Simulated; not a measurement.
Reactions of `CS[SiH](Cl)Cl`.

Program: an electronic-structure code. Geometries: PBE0-D4/def2-TZVP. ΔE: electronic, gas phase. CCSD(T)/CBS adds triple-zeta CCSD(T) − MP2 to the extrapolated MP2 energy (def2 sets, frozen cores). This one scheme is used for every species. DFT in def2-TZVPP. B3LYP here is the variant with VWN-RPA as its local correlation; programs differ in this. Elements past krypton have def2 core potentials. For Ge, I outer-core shells are correlated without core-valence functions, which leaves a few kJ/mol of doubt a bond. Scalar relativity is left out up to krypton. One conformer a species, not always the lowest.

```tsv
reaction	B3LYP-D4 (kJ/mol)	ωB97M-V (kJ/mol)
`CS[SiH](Cl)Cl` + HI → `Cl[SiH](Cl)I` + CH₃SH	-11	-11
`CS[SiH](Cl)Cl` + CH₃OH → `CO[SiH](Cl)Cl` + CH₃SH	-52	-52
`CS[SiH](Cl)Cl` + `COB(N)O` → `COB(N)OC` + `S[SiH](Cl)Cl`	47	49
`CS[SiH](Cl)Cl` + `[OH][GeH3]` → `Cl[SiH](Cl)[O][GeH3]` + CH₃SH	-69	-68
`CS[SiH](Cl)Cl` + HCl → `Cl[SiH](Cl)Cl` + CH₃SH	-28	-31
`CS[SiH](Cl)Cl` + `O[SiH](S)S` → `CS[SiH](O)S` + `S[SiH](Cl)Cl`	5	4
`CS[SiH](Cl)Cl` + H₂S → `S[SiH](Cl)Cl` + CH₃SH	9	7
```

**Question.** Give the CCSD(T)/CBS values in the same order. (Estimate.)

**Answer.** The program gave: -15, -50, 51, -68, -28, 4, 8 kJ/mol.

Largest T1 diagnostic: 0.012, for `O[SiH](S)S`.

Wall times of runs on species here (2 to 14 atoms): PBE0-D4/def2-TZVPP single point (16 runs), 0.2 to 9.5 s each; PBE0-D4/def2-TZVP vibrational analysis (15 runs), 1.5 s to 8.4 min each. They ran on 2 to 8 threads of various AMD EPYC, Arm Neoverse and Intel Xeon processors (where recorded). Some hosts were shared, so the times are rough. The program was a development build.
